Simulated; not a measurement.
The numbers below are computed, except where a source is named.
Task: The table gives one normalised radial function P(r) = r R(r) (large component) of Md48+ in [Kr] 4d10 4f7 (r in bohr). Code: a radial shooting solver on a logarithmic mesh with Libxc functionals. Model: Dirac Kohn-Sham, PBE, spin-unpolarised, spherical densities, point nucleus; open shells are shared between the two j in proportion to 2j + 1.

r	P
0.0005603	0.0000
0.000803	0.0000
0.001151	0.0000
0.00165	0.0000
0.002365	0.0000
0.003389	0.0000
0.004858	0.0001
0.006963	0.0003
0.009981	0.0009
0.01431	0.0032
0.0205	0.0106
0.02916	0.0331
0.04179	0.0991
0.0599	0.2688
0.08585	0.6344
0.1231	1.2385
0.1764	1.8769
0.2528	2.0357
0.3624	1.4107
0.5194	0.5265
0.7444	0.0804

Which n and l does it have? It may be an empty orbital.

Result: n = 4, l = 3: the number of nodes gives n - l - 1 = 0, the rise at small r points to l (for j = l - 1/2 the large component starts as r^gamma with gamma = sqrt(l^2 - (Z/c)^2) = 2.91 and the r^(l+1) term takes over further out; the orbital of l - 1 with the same j starts with the same power, but with a larger coefficient, and does not steepen), and the extent must fit the shell. The curve is that of 4f5/2; the two j differ most near the nucleus, where j = l - 1/2 has the larger amplitude, and in heavy atoms j = l - 1/2 is also the more compact. 4f5/2: eigenvalue -2534.2 eV, 0 radial nodes, <r> = 0.267 bohr, 90 % of the charge inside 0.400 bohr.

Timing: the run behind this took 0.12 s of wall time on one thread (processor not recorded).
